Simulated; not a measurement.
A nudged elastic band was laid between two geometries of Cl2GaH2N + H2 (8 atoms, charge 0, multiplicity 1).

These are results of an electronic-structure code, RKS PBE0-D4/def2-SVP, not measurements.

| Item | Value |
| --- | --- |
| movable images | 5 |
| climbing image | yes |
| spring | 5.0 eV/Å² |
| optimiser | quadratic models (default) |
| start path | through a guess of the saddle point |
| force threshold | 0.03 eV/Å |
| iteration limit | 60 |
| end points | relaxed |

Image 0:

```xyz
8
Properties=species:S:1:pos:R:3
Ga -0.011 -0.191 0.335
N 0.018 -0.390 2.116
H -0.783 -0.717 2.641
H 0.878 -0.408 2.649
Cl 1.780 0.244 -0.744
Cl -1.826 -0.428 -0.763
H -0.539 2.576 0.436
H -0.486 2.328 1.155
```

Image 6:

```xyz
8
Properties=species:S:1:pos:R:3
Ga -0.177 0.704 -0.042
N -0.112 0.302 2.015
H -0.821 -0.410 2.203
H 0.807 -0.098 2.214
Cl 1.823 -0.067 -0.476
Cl -1.762 -0.735 -0.493
H -0.459 2.223 -0.233
H -0.269 1.094 2.639
```

(1) Which bonds break or form, and what moves?

(2) Give the energies along the band, and the barrier.

(3) What is the geometry of the highest image?

Answers

(1) Bonds broken: H7–H8. Bonds formed: Ga1–H7, N2–H8. Cl2GaH2N + H2 becomes Cl2GaH4N.

(2) The run converged. The highest image is number 3 of 0 to 6, 0.76 eV above the first end and 2.04 eV above the last; the last end lies 1.28 eV below the first. Neighbouring images differ by up to 1.4 eV, so the band resolves the path poorly. A vibrational analysis at the climbing image gives one clearly imaginary mode, 1205i cm⁻¹: a first-order saddle point. The orbitals stay closed-shell, which can raise the energy where a bond breaks towards radicals; this wasn't checked here.

```tsv
image	path coordinate (Å)	energy (eV)	H7–H8 (Å)	Ga1–H7 (Å)	N2–H8 (Å)
0	0.00	0.00	0.76	2.82	2.93
1	0.50	0.04	0.77	2.56	2.44
2	1.00	0.29	0.79	2.19	1.95
3	1.50	0.76	0.98	1.85	1.46
4	2.14	-0.61	1.69	1.61	1.05
5	2.77	-1.16	2.43	1.56	1.02
6	3.41	-1.28	3.09	1.56	1.02
```

(3) 
```xyz
8
Properties=species:S:1:pos:R:3:forces:R:3
Ga -0.092 0.262 0.140 0.01 -0.02 -0.01
N -0.095 0.091 2.062 0.01 0.01 -0.01
H -0.859 -0.417 2.507 -0.01 -0.01 0.01
H 0.782 -0.142 2.525 0.00 -0.01 0.01
Cl 1.824 0.175 -0.818 0.00 0.00 0.00
Cl -1.862 -0.390 -0.876 -0.01 0.00 0.00
H -0.368 1.989 0.736 0.00 0.02 0.01
H -0.301 1.445 1.549 0.00 0.01 -0.01
```

The run took 2.3 min on 2 threads of Arm Neoverse V1 (shared host), peak memory 0.25 GiB.
